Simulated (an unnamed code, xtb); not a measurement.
# C4H3F3O: 8 structures ranked

8 gas-phase structures of C4H3F3O, from a drawn sample of its isomers (lower ones may exist). Each was relaxed with GFN2-xTB; where two conformers were screened, the lower at r2SCAN-D4/def2-SVP is listed:

A. `O=C/C=C/C(F)(F)F`, a singlet
B. `C=C(C=O)C(F)(F)F`, a singlet
C. `FC(F)(F)C1=COC1`, a singlet
D. `CC(=C=O)C(F)(F)F`, a singlet
E. `FC1=COC(F)(F)C1`, a singlet
F. `FC1=CCOC1(F)F`, a singlet
G. `FC1=CC(F)(F)CO1`, a singlet
H. `O=C=CC(F)(F)CF`, a singlet

Q: Make a reasoned guess at their ranking by r2SCAN-D4/def2-SVP single-point energy.

A: Calculated order at r2SCAN-D4/def2-SVP: D (0.0), A (5.2), B (5.6), E (8.7), F (9.0), G (9.2), H (16.0), C (29.7) kcal/mol. Less than 1 kcal/mol parts A and B; E and F; F and G, so the order within those pairs means little.

Energies above the lowest of each column, in kcal/mol; the last columns are at B3LYP/def2-SVP geometries and were run for some of them only (a dash: not run or not comparable):

```json
{"structure": "D", "GFN2-xTB": "13.1", "HF/STO-3G": "29.6", "r2SCAN-D4/def2-SVP": "0.0", "B3LYP/def2-SVP": "0.0", "CCSD(T)/def2-SVP + ΔMP2/def2-TZVPP": "0.0"}
{"structure": "A", "GFN2-xTB": "27.4", "HF/STO-3G": "34.5", "r2SCAN-D4/def2-SVP": "5.2", "B3LYP/def2-SVP": "2.8", "CCSD(T)/def2-SVP + ΔMP2/def2-TZVPP": "0.7"}
{"structure": "B", "GFN2-xTB": "28.6", "HF/STO-3G": "35.2", "r2SCAN-D4/def2-SVP": "5.6", "B3LYP/def2-SVP": "4.2", "CCSD(T)/def2-SVP + ΔMP2/def2-TZVPP": "1.7"}
{"structure": "E", "GFN2-xTB": "0.0", "HF/STO-3G": "0.0", "r2SCAN-D4/def2-SVP": "8.7", "B3LYP/def2-SVP": "9.2", "CCSD(T)/def2-SVP + ΔMP2/def2-TZVPP": "6.4"}
{"structure": "F", "GFN2-xTB": "7.4", "HF/STO-3G": "5.5", "r2SCAN-D4/def2-SVP": "9.0", "B3LYP/def2-SVP": "9.5", "CCSD(T)/def2-SVP + ΔMP2/def2-TZVPP": "5.9"}
{"structure": "G", "GFN2-xTB": "4.1", "HF/STO-3G": "3.3", "r2SCAN-D4/def2-SVP": "9.2", "B3LYP/def2-SVP": "10.0", "CCSD(T)/def2-SVP + ΔMP2/def2-TZVPP": "–"}
{"structure": "H", "GFN2-xTB": "20.5", "HF/STO-3G": "45.8", "r2SCAN-D4/def2-SVP": "16.0", "B3LYP/def2-SVP": "–", "CCSD(T)/def2-SVP + ΔMP2/def2-TZVPP": "–"}
{"structure": "C", "GFN2-xTB": "29.1", "HF/STO-3G": "38.2", "r2SCAN-D4/def2-SVP": "29.7", "B3LYP/def2-SVP": "–", "CCSD(T)/def2-SVP + ΔMP2/def2-TZVPP": "–"}
```

CCSD(T)/def2-SVP + ΔMP2/def2-TZVPP puts D lowest of those it was run on, with A within 1 kcal/mol; GFN2-xTB picks E, HF/STO-3G picks E. CCSD(T)/def2-SVP + ΔMP2/def2-TZVPP orders those it was run on as D (0.0), A (0.7), B (1.7), F (5.9), E (6.4) kcal/mol. Less than 1 kcal/mol parts D and A; A and B; F and E, so the order within those pairs means little. Flexible structures stand in one conformer each, not always the lowest. Frequencies (GFN2-xTB) were run for A, B, D, E, F alone. The ΔMP2 step shifts differences by up to 5.6 kcal/mol, which makes them less sure. ΔMP2 is the change of the MP2 energy from the smaller to the larger basis.

Over these structures GFN2-xTB departs from r2SCAN-D4/def2-SVP by 10.2 kcal/mol on average once a common shift is removed. The r2SCAN-D4/def2-SVP energy: about 3.1 s on a shared host. (unnamed code, xtb 6.7.1.)
